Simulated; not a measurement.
Values are calculated unless marked as measured or tabulated.
Species: Am83+. Configuration: [Ne] 3s2.

Code: a radial shooting solver on a logarithmic mesh with Libxc functionals. Model: scalar-relativistic Kohn-Sham, LB94 model potential, spin-polarised, spherical densities, finite nucleus; Fermi nuclear charge, rms radius 5.9048 fm.

Energy parts (hartree):
kinetic: 25931.5766
electron-nucleus: -47502.4777
Hartree: 1306.5726
(The LB94 potential has no energy functional, so no total or exchange-correlation energy is given.)

Orbitals (lengths in bohr, moments of r in powers of bohr; r(90%) holds 90 % of the orbital's charge):
[
 {"orbital": "1s", "occ.": "2", "eigenvalue (hartree)": "-4935.598", "r(90%)": "0.0241", "<1/r>": "130.2"},
 {"orbital": "2s", "occ.": "2", "eigenvalue (hartree)": "-1174.550", "r(90%)": "0.0842", "<1/r>": "31.05"},
 {"orbital": "2p", "occ.": "6", "eigenvalue (hartree)": "-1019.679", "r(90%)": "0.0824", "<1/r>": "25.51"},
 {"orbital": "3s", "occ.": "2", "eigenvalue (hartree)": "-480.4357", "r(90%)": "0.191", "<1/r>": "12.37"},
 {"orbital": "3p", "occ.": "0", "eigenvalue (hartree)": "-435.9096", "r(90%)": "0.197", "<1/r>": "10.80"},
 {"orbital": "4s", "occ.": "0", "eigenvalue (hartree)": "-258.1307", "r(90%)": "0.344", "<1/r>": "6.529"}
]

The highest occupied level is 3s at -13073.3 eV. For comparison, the ionisation energy in NIST's Atomic Spectra Database is 13000 eV (theoretical). In exact Kohn-Sham theory the highest level is minus the ionisation energy; the functional's error, spin-orbit coupling or QED terms that a run lacks, the filling of open shells and the uncertainty of a tabulated value can all part the two. Summed over all electrons, <r^2> = 0.06532 bohr^2, which gives a Langevin (diamagnetic) susceptibility term of -0.0517 x 10^-6 cm^3/mol.

Beside tabulated values, note that scalar-relativistic runs lack spin-orbit coupling.

Time and hardware: the run behind this took 0.14 s of wall time on one thread (processor not recorded).
